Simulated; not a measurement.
Gas-phase electronic energies from the program, PBE0-D4/def2-TZVP geometries. CBS: MP2 limit from def2 TZ/QZ plus the TZ coupled-cluster correction, frozen cores. DFT in def2-TZVPP. Each species was taken in one conformer, which may not be the lowest. Close contacts that the SMILES don't draw, and that count in the energies: Cl···B 2.14 Å in `S[SiH2]BCCl`.

Consider the formal exchange of groups at a B–O bond: `COBCCl` + `CCC[SiH2]S` → `S[SiH2]BCCl` + `CCCOC`.

`COBCCl`:

Cartesian coordinates in Å:
```
C -1.016 0.840 -1.450
O -0.352 0.706 -0.209
B 0.094 -0.477 0.238
C 0.885 -0.505 1.598
Cl 2.568 -0.931 1.132
H -1.148 -0.129 -1.937
H -0.426 1.495 -2.095
H -1.991 1.300 -1.279
H -0.089 -1.480 -0.398
H 0.548 -1.275 2.292
H 0.925 0.456 2.109
```

`CCC[SiH2]S`:

```xyz
15

C     2.153    0.498   -0.249
C     0.784    0.185    0.332
C    -0.209   -0.305   -0.718
Si   -1.894   -0.749   -0.036
S    -2.871    0.906    0.914
H     2.083    1.271   -1.019
H     2.843    0.852    0.520
H     2.595   -0.389   -0.712
H     0.886   -0.568    1.122
H     0.384    1.083    0.816
H     0.183   -1.198   -1.221
H    -0.342    0.454   -1.497
H    -2.827   -1.139   -1.124
H    -1.763   -1.872    0.932
H    -2.006    0.972    1.940
```

`S[SiH2]BCCl`:

```xyz
11

S    -0.731   -1.550    1.739
Si   -1.030    0.441    0.968
B     0.046    0.775   -0.695
C     0.701   -0.420   -1.448
Cl    2.056    0.138   -0.350
H     0.591   -1.397    1.923
H    -0.780    1.447    2.037
H    -2.486    0.466    0.654
H     0.119    1.861   -1.190
H     1.048   -0.318   -2.472
H     0.466   -1.443   -1.166
```

`CCCOC`:

Cartesian coordinates in Å:
```
C 1.158 1.258 1.537
C 0.953 -0.041 0.778
C -0.220 0.034 -0.169
O -0.358 -1.192 -0.838
C -1.430 -1.194 -1.736
H 1.348 2.092 0.856
H 2.010 1.187 2.217
H 0.279 1.514 2.135
H 1.849 -0.293 0.203
H 0.785 -0.868 1.475
H -1.144 0.269 0.386
H -0.070 0.848 -0.898
H -1.466 -2.176 -2.208
H -2.387 -1.010 -1.224
H -1.306 -0.428 -2.516
```

Is it downhill or uphill in electronic energy at CCSD(T)/CBS, and by how much? (An estimate is asked.)

Computed: Uphill: ΔE = +52.0 kcal/mol.

What do these levels give: PBE0-D4, r2SCAN, SCS-MP2/def2-TZVPP, CCSD/def2-TZVPP, CCSD(T)/def2-TZVPP, HF/def2-QZVPP? (Estimate.)

Computed: PBE0-D4 49.1, r2SCAN 50.5, SCS-MP2/def2-TZVPP 53.4, CCSD/def2-TZVPP 52.9, CCSD(T)/def2-TZVPP 51.8, HF/def2-QZVPP 57.7 kcal/mol.

Largest T1 diagnostic among the species: 0.012.

In def2-TZVPP, CCSD(T) changes the Hartree–Fock value by −5.5 kcal/mol (the triples alone add −1.1 kcal/mol) and MP2 changes it by −4.4 kcal/mol. From PBE to PBE0 (25 % exact exchange), in def2-TZVPP and without D4, ΔE moves by +1.3 kcal/mol.

Wall times of runs on species here (11 to 15 atoms): PBE0-D4/def2-TZVPP single point (4 runs), 2 to 4.4 s each on 2 to 4 threads, plus one NVIDIA H100 GPU for one of the runs; MP2/def2-QZVPP single point (4 runs), 4.8 to 36 s each on 2 to 4 threads, plus one NVIDIA H100 GPU for one of the runs; PBE0-D4/def2-TZVP relaxation (4 runs), 12 to 45 s each on 2 to 4 threads, plus one NVIDIA H100 GPU for one of the runs; CCSD(T)/def2-TZVPP single point (4 runs), 4.2 s to 14 min each on 2 to 4 threads, plus one NVIDIA H100 GPU for one of the runs; PBE0-D4/def2-TZVP vibrational analysis, 3.6 min on 4 threads. They ran on AMD EPYC 7R13 or Arm Neoverse V1. The hosts and some GPUs were shared, so the times are rough. The program was a development build.
